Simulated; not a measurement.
Reactions of `C[CH](F)[ZnH]`.

Calculated with an electronic-structure code (gas phase, PBE0-D4/def2-TZVP geometries, no zero-point term in ΔE). CCSD(T)/CBS is the MP2 limit (def2-TZVPP, def2-QZVPP) plus CCSD(T) − MP2 in def2-TZVPP, frozen cores. This one scheme is used for every species. Scalar relativity is left out up to krypton. Each species was taken in one conformer, which may not be the lowest.

(1) Order these by ΔE at CCSD(T)/CBS, lowest first. (Estimate.)
A. `C[CH](F)[ZnH]` + `CC1CO1` → `[ZnH][CH2]C1CO1` + `CCF`
B. `C[CH](F)[ZnH]` + `CC(O)F` → `CC(C)(O)F` + `F[CH2][ZnH]`
C. `C[CH](F)[ZnH]` + `CC(N)F` → `CNC(C)F` + `F[CH2][ZnH]`
D. `C[CH](F)[ZnH]` + `C[SiH2]O` → `O[SiH2][CH2][ZnH]` + `CCF`
E. `C[CH](F)[ZnH]` + `C#CO` → `C#COC(C)F` + `[ZnH2]`
F. `C[CH](F)[ZnH]` + `FC[SiH3]` → `FC[SiH2][ZnH]` + `CCF`

Largest T1 diagnostic: 0.016, for `[ZnH2]`.

## Answers

(1) F (-0.69 eV), D (-0.56 eV), A (-0.36 eV), B (-0.14 eV), E (+0.02 eV), C (+0.40 eV).

Wall times of runs on species here: CCSD(T)/def2-TZVPP single point (10 runs), 2.7 s to 4.2 min each. They ran on 2 to 4 threads of various Arm Neoverse and Intel Xeon processors (where recorded). Some shared hosts; development build.
